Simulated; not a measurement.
Species: Nd II. Configuration: [Xe] 4f3 6s1 6p1 (not the ground configuration).

All-electron calculation, scalar-relativistic Kohn-Sham, SCAN, spin-polarised, spherical densities, finite nucleus; open shells are filled with parallel spins first (spin-orbit coupling, left out, can overturn this in heavy ions); meta-GGA in the generalised Kohn-Sham scheme; Fermi nuclear charge, rms radius 4.9123 fm. Program: a radial shooting solver on a logarithmic mesh with Libxc functionals.

Energy parts (hartree):
part                       energy
total                  -9624.7623
kinetic                10243.5141
electron-nucleus      -23341.3693
Hartree                 3695.8218
exchange-correlation    -222.7290

Orbitals (lengths in bohr, moments of r in powers of bohr; r(90%) holds 90 % of the orbital's charge):
orbital,occ.,eigenvalue (hartree),r(90%),<r>,<r^2>
1s up,1,-1597.925,0.0426,0.02363,0.0007601
1s down,1,-1597.923,0.0426,0.02363,0.0007601
2s up,1,-259.7078,0.156,0.1009,0.01202
2s down,1,-259.7062,0.156,0.1009,0.01202
2p up,3,-232.0733,0.145,0.08880,0.009626
2p down,3,-232.0718,0.145,0.08880,0.009626
3s up,1,-57.17244,0.390,0.2659,0.08078
3s down,1,-57.13114,0.390,0.2657,0.08070
3p up,3,-48.39101,0.396,0.2643,0.08097
3p down,3,-48.34835,0.395,0.2641,0.08086
3d up,5,-36.22551,0.378,0.2419,0.06891
3d down,5,-36.19029,0.377,0.2417,0.06879
4s up,1,-12.01465,0.870,0.6064,0.4146
4s down,1,-11.90688,0.870,0.6064,0.4146
4p up,3,-9.11775,0.932,0.6416,0.4678
4p down,3,-9.00730,0.932,0.6416,0.4678
4d up,5,-4.99317,1.06,0.7038,0.5741
4d down,5,-4.87606,1.06,0.7041,0.5752
4f up,3,-0.63033,1.66,0.9772,1.235
5s up,1,-2.00036,2.06,1.434,2.311
5s down,1,-1.95870,2.09,1.457,2.383
5p up,3,-1.27248,2.41,1.658,3.115
5p down,3,-1.23867,2.42,1.669,3.142
6s up,1,-0.40750,5.28,3.697,15.25
6p up,1,-0.26551,6.34,4.428,21.90

The highest occupied level is 6p up at -7.225 eV. The spin density at the nucleus is 33.90 e/bohr^3 (1s 0.10, 2s -0.33, 3s -6.54, 4s 1.28, 5s 10.80, 6s 28.58). Summed over all electrons, <r^2> = 75.12 bohr^2, which gives a Langevin (diamagnetic) susceptibility term of -59.5 x 10^-6 cm^3/mol. The electron density at the nucleus is 4.722e+05 e/bohr^3 (large components only). Spin moment in Bohr magnetons: 5.

Empty levels of this run are not shown, since the potential may be unsettled where no density lies.

Run time: the run behind this needed 2 s of wall time on one thread (processor not recorded).
